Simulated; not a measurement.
Isolated molecules relaxed with PBE0-D4/def2-TZVP; ΔE leaves out vibrations. CCSD(T)/CBS is the MP2 limit (def2-TZVPP, def2-QZVPP) plus CCSD(T) − MP2 in def2-TZVPP, frozen cores. Functionals use def2-TZVPP. B3LYP here is the variant with VWN-RPA as its local correlation; programs differ in this. For Br outer-core shells are correlated without core-valence functions, which leaves a few kJ/mol of doubt a bond. Scalar relativity is left out up to krypton. One conformer a species, not always the lowest.

Consider the formal exchange of groups at a Zn–Al bond: `[NH2][Zn][AlH][F]` + `CBr` → `[CH3][Zn][NH2]` + `[F][AlH][Br]`.

Question: Is it downhill or uphill in electronic energy at CCSD(T)/CBS, and by how much? (Best estimate.)

Answer: The calculation gave: Downhill: ΔE = -176.1 kJ/mol.

Question: What do these levels give: B3LYP-D4, ωB97X-V, B2PLYP, revPBE, SCS-MP2/def2-TZVPP, CCSD(T)/def2-TZVPP? (Estimate.)

Answer: Computed: B3LYP-D4 -163.4, ωB97X-V -168.3, B2PLYP -171.0, revPBE -153.8, SCS-MP2/def2-TZVPP -178.3, CCSD(T)/def2-TZVPP -173.2 kJ/mol.

Largest T1 diagnostic among the species: 0.016.

Leaving LDA and LC-ωPBE aside and taking each functional with its dispersion term where it has one, the values, not all of them listed here, spread over 21.0 kJ/mol, from r2SCAN0-D4 to revPBE-D4. LDA lies −9.9 kJ/mol from PBE without D4. In def2-TZVPP, CCSD(T) changes the Hartree–Fock value by −6.4 kJ/mol (the triples alone add −0.3 kJ/mol) and MP2 by −21.2 kJ/mol.

Wall-clock times of runs on species here (4 to 8 atoms): revPBE-D4/def2-TZVPP single point (4 runs), 0.45 to 2.7 s each; PBE0-D4/def2-TZVP vibrational analysis (4 runs), 14 s to 2.5 min each. They ran on 2 to 4 threads of Arm Neoverse V1 or Arm Neoverse V2 (where recorded). Some hosts were shared, and the program was a development build.
